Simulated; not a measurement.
Trial structure: Cu2Br2, start arrangement: two intended bridges, planar ring.

```xyz
4

Cu     0.0000     0.0000    -1.8900
Cu     0.0000     0.0000     1.8900
Br     1.9583     0.0000     0.0000
Br    -1.9583     0.0000     0.0000
```
Charge 0, spin multiplicity 1.

Question: Where does a relaxation with B3LYP (VWN5)-D3(BJ)/def2-TZVP, restricted take it?

Answer: After 9 energy evaluations the energy has fallen by 1.34 eV and the network of the start is kept, and the end is planar, 4 bonds (2 Br with 2 neighbours, 2 Cu with 2 neighbours). The end point (D2h): minimum.

Final geometry:
```xyz
4

Cu     0.0000     0.0000    -1.2287
Cu     0.0000     0.0000     1.2287
Br     2.0716     0.0000     0.0000
Br    -2.0716     0.0000     0.0000
```

Bonds are judged by distance (1.2 times the sum of covalent radii, 1.32 for bridging hydrogen, 1.5 where pieces are held stiffly; atoms across a flat four-ring of two O, N, S or halogen bridges, and doubly bridged s-block atoms, are not joined).
